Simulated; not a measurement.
Nudged elastic band run: Cl₂FH₃OSi

Input:

```yaml
crystal:
  periodic: [false, false, false]
  atoms:
    - { symbol: Si, position_ang: [-0.302752, 0.088253, -0.135527] }
    - { symbol: O, position_ang: [-0.314249, -0.450053, 1.425388] }
    - { symbol: H, position_ang: [-1.122073, -0.38054, 1.946584] }
    - { symbol: H, position_ang: [0.974744, -0.321976, -0.732193] }
    - { symbol: F, position_ang: [-0.437459, 1.692744, -0.153748] }
    - { symbol: Cl, position_ang: [-1.914802, -0.649631, -1.151876] }
    - { symbol: Cl, position_ang: [2.119209, -2.370663, 2.116099] }
    - { symbol: H, position_ang: [1.09718, -1.578732, 1.993673] }
basis:
  gaussian: { orbitals: def2-SVP }
hamiltonian:
  xc: pbe0
neb:
  order_check: false
  images: 7
  f_tol: 0.05
  max_iterations: 60
  final_atoms:
    - { symbol: Si, position_ang: [0.47973498, -0.24082295, -0.44291203] }
    - { symbol: O, position_ang: [-0.6666827, -0.37945216, 2.45298365] }
    - { symbol: H, position_ang: [-1.44745258, -0.86762005, 2.1684531] }
    - { symbol: H, position_ang: [1.02896145, -0.10870025, -1.80498894] }
    - { symbol: F, position_ang: [0.43245613, 1.22114293, 0.20951206] }
    - { symbol: Cl, position_ang: [-1.39904738, -1.04134728, -0.59907722] }
    - { symbol: Cl, position_ang: [1.7185242, -1.48239769, 0.61503798] }
    - { symbol: H, position_ang: [-0.04669611, -1.07140057, 2.70939142] }
  initial_path:
    images:
      - { positions_ang: [[-0.302752, 0.088253, -0.135527], [-0.314249, -0.450053, 1.425388], [-1.122073, -0.38054, 1.946584], [0.974744, -0.321976, -0.732193], [-0.437459, 1.692744, -0.153748], [-1.914802, -0.649631, -1.151876], [2.119209, -2.370663, 2.116099], [1.09718, -1.578732, 1.993673]] }
      - { positions_ang: [[-0.22072889, 0.07711872, -0.092877], [-0.22659766, -0.36100245, 1.58413511], [-1.06309285, -0.37151421, 2.05650176], [1.08034362, -0.24219982, -0.66486482], [-0.49048223, 1.62333474, -0.21501943], [-1.70641795, -0.88258803, -1.05896729], [1.79154122, -2.32135065, 1.74912265], [0.93523273, -1.4923963, 1.95036903]] }
      - { positions_ang: [[-0.13870578, 0.06598443, -0.050227], [-0.13894631, -0.2719519, 1.74288222], [-1.00411269, -0.36248842, 2.16641951], [1.18594324, -0.16242364, -0.59753665], [-0.54350545, 1.55392547, -0.27629086], [-1.49803391, -1.11554506, -0.96605858], [1.46387343, -2.27203829, 1.3821463], [0.77328547, -1.40606059, 1.90706506]] }
      - { positions_ang: [[-0.05668267, 0.05485015, -0.007577], [-0.05129497, -0.18290134, 1.90162933], [-0.94513254, -0.35346262, 2.27633727], [1.29154286, -0.08264746, -0.53020847], [-0.59652868, 1.48451621, -0.33756228], [-1.28964986, -1.3485021, -0.87314988], [1.13620565, -2.22272594, 1.01516995], [0.6113382, -1.31972489, 1.86376109]] }
      - { positions_ang: [[0.02534044, 0.04371586, 0.03507299], [0.03635638, -0.09385079, 2.06037644], [-0.88615238, -0.34443683, 2.38625502], [1.39714249, -0.00287128, -0.4628803], [-0.6495519, 1.41510695, -0.39883371], [-1.08126582, -1.58145913, -0.78024117], [0.80853786, -2.17341358, 0.6481936], [0.44939093, -1.23338919, 1.82045712]] }
      - { positions_ang: [[0.13893908, -0.02741884, -0.08442326], [-0.13940339, -0.16525113, 2.15852825], [-1.02647743, -0.47523264, 2.33180454], [1.30509723, -0.02932852, -0.79840746], [-0.37904989, 1.36661594, -0.24674727], [-1.16071121, -1.44643116, -0.73495018], [1.03603445, -2.00065961, 0.63990469], [0.32536917, -1.19289203, 2.04269069]] }
      - { positions_ang: [[0.25253771, -0.09855354, -0.20391952], [-0.31516316, -0.23665148, 2.25668005], [-1.16680248, -0.60602844, 2.27735406], [1.21305197, -0.05578576, -1.13393462], [-0.10854789, 1.31812494, -0.09466083], [-1.2401566, -1.3114032, -0.68965919], [1.26353103, -1.82790564, 0.63161579], [0.20134741, -1.15239488, 2.26492427]] }
      - { positions_ang: [[0.36613635, -0.16968825, -0.32341578], [-0.49092293, -0.30805182, 2.35483185], [-1.30712753, -0.73682424, 2.22290358], [1.12100671, -0.08224301, -1.46946178], [0.16195412, 1.26963394, 0.05742562], [-1.31960199, -1.17637524, -0.64436821], [1.49102762, -1.65515166, 0.62332688], [0.07732565, -1.11189772, 2.48715784]] }
      - { positions_ang: [[0.47973498, -0.24082295, -0.44291203], [-0.6666827, -0.37945216, 2.45298365], [-1.44745258, -0.86762005, 2.1684531], [1.02896145, -0.10870025, -1.80498894], [0.43245613, 1.22114293, 0.20951206], [-1.39904738, -1.04134728, -0.59907722], [1.7185242, -1.48239769, 0.61503798], [-0.04669611, -1.07140057, 2.70939142]] }
```

Run as:

```bash
$ dft run input.yaml --threads 2 --pin off --max-ram 3072MiB --backend cpu --events-out ev --progress --plain --runs-dir out
```

Output, in part (warnings, iteration lines, the closing report on the highest movable image, with atoms numbered from 0):

```
NEB end point (image 0): max|allowed force component| = 8.694e-3 eV/Å (the criterion of neb.relax_end_points is 1.000e-2)
NEB end point (image 8): max|allowed force component| = 6.552e-3 eV/Å (the criterion of neb.relax_end_points is 1.000e-2)
NEB iter   1: max|band force component| = 7.854e0 eV/Å  barrier→ = 3.3885 eV  barrier← = 3.1772 eV  Δτ_max = 0.2000 Å  (218 SCF iters)
NEB iter   2: max|band force component| = 4.451e0 eV/Å  barrier→ = 1.5692 eV  barrier← = 1.3580 eV  Δτ_max = 0.1988 Å  (196 SCF iters)
NEB iter   3: max|band force component| = 1.854e0 eV/Å  barrier→ = 1.1140 eV  barrier← = 0.9028 eV  Δτ_max = 0.2000 Å  (192 SCF iters)
NEB iter   4: max|band force component| = 1.119e0 eV/Å  barrier→ = 1.1752 eV  barrier← = 0.9640 eV  Δτ_max = 0.1348 Å  (199 SCF iters)
NEB iter   5: max|band force component| = 5.813e-1 eV/Å  barrier→ = 0.9370 eV  barrier← = 0.7258 eV  Δτ_max = 0.1959 Å  (189 SCF iters)
NEB iter   6: max|band force component| = 6.573e-1 eV/Å  barrier→ = 0.9186 eV  barrier← = 0.7074 eV  Δτ_max = 0.0720 Å  (196 SCF iters)
NEB iter   7: max|band force component| = 3.929e-1 eV/Å  barrier→ = 0.8755 eV  barrier← = 0.6643 eV  CI = image 4  Δτ_max = 0.1014 Å  (190 SCF iters)
NEB iter   8: max|band force component| = 5.589e-1 eV/Å  barrier→ = 0.8836 eV  barrier← = 0.6724 eV  CI = image 4  Δτ_max = 0.0987 Å  (195 SCF iters)
NEB iter   9: max|band force component| = 2.696e-1 eV/Å  barrier→ = 0.8574 eV  barrier← = 0.6462 eV  CI = image 4  Δτ_max = 0.1969 Å  (194 SCF iters)
NEB iter  10: max|band force component| = 2.460e-1 eV/Å  barrier→ = 0.8432 eV  barrier← = 0.6320 eV  CI = image 4  Δτ_max = 0.2000 Å  (193 SCF iters)
NEB iter  11: max|band force component| = 2.820e-1 eV/Å  barrier→ = 0.8351 eV  barrier← = 0.6239 eV  CI = image 4  Δτ_max = 0.0982 Å  (192 SCF iters)
NEB iter  12: max|band force component| = 1.506e-1 eV/Å  barrier→ = 0.8344 eV  barrier← = 0.6231 eV  CI = image 4  Δτ_max = 0.0984 Å  (193 SCF iters)
NEB iter  13: max|band force component| = 3.330e-1 eV/Å  barrier→ = 0.8335 eV  barrier← = 0.6223 eV  CI = image 4  Δτ_max = 0.0501 Å  (192 SCF iters)
NEB iter  14: max|band force component| = 1.170e-1 eV/Å  barrier→ = 0.8330 eV  barrier← = 0.6218 eV  CI = image 4  Δτ_max = 0.0541 Å  (183 SCF iters)
NEB iter  15: max|band force component| = 4.167e-2 eV/Å  barrier→ = 0.8328 eV  barrier← = 0.6216 eV  CI = image 4  Δτ_max = 0.0000 Å  (356 SCF iters)
Total energy: -37708.91289617 eV, -1385.7769889151 hartree
Atom 0 at     0.063336    -0.196324     0.016065 Å, force     0.001592    -0.007690     0.004105 eV/Å
Atom 1 at    -0.067797    -0.263080     1.799003 Å, force    -0.009299    -0.011702     0.002394 eV/Å
Atom 2 at    -0.870819     0.050448     2.243025 Å, force     0.004487     0.007456     0.002533 eV/Å
Atom 3 at     1.367531     0.108902    -0.580105 Å, force    -0.001829     0.000543     0.002447 eV/Å
Atom 4 at    -0.694412     1.250672    -0.026834 Å, force     0.001533     0.007822    -0.004607 eV/Å
Atom 5 at    -1.308783    -1.361958    -0.951094 Å, force    -0.001893    -0.001563    -0.000977 eV/Å
Atom 6 at     1.225651    -2.282402     0.900393 Å, force     0.004369     0.002626    -0.001599 eV/Å
Atom 7 at     0.385090    -1.276855     1.907946 Å, force     0.001040     0.002509    -0.004296 eV/Å
Dipole moment:    -0.280568     0.330253     0.508663 e Å
```

The run converged. A vibrational analysis at the climbing image gives one clearly imaginary mode, 448i cm⁻¹: a first-order saddle point. The orbitals stay closed-shell, which can raise the energy where a bond breaks towards radicals; this wasn't checked here.

Final band (atoms are numbered from 1 in the order of the input):

```tsv
image	path coordinate (Å)	energy (eV)	Si1–O2 (Å)	Cl7–H8 (Å)	Si1–Cl7 (Å)
0	0.00	0.00	1.65	1.30	4.12
1	0.72	0.00	1.65	1.30	3.99
2	1.43	0.02	1.65	1.30	3.73
3	2.15	0.20	1.68	1.32	3.11
4	2.87	0.83	1.79	1.65	2.55
5	3.92	0.55	2.00	2.35	2.17
6	4.97	0.29	2.40	2.80	2.07
7	6.02	0.22	3.35	3.34	2.03
8	7.07	0.21	3.12	2.77	2.05
```

Run time: 3.5 min on 2 threads of Intel(R) Xeon(R) Platinum 8488C (Sapphire Rapids), on a shared host, peak memory 0.24 GiB.
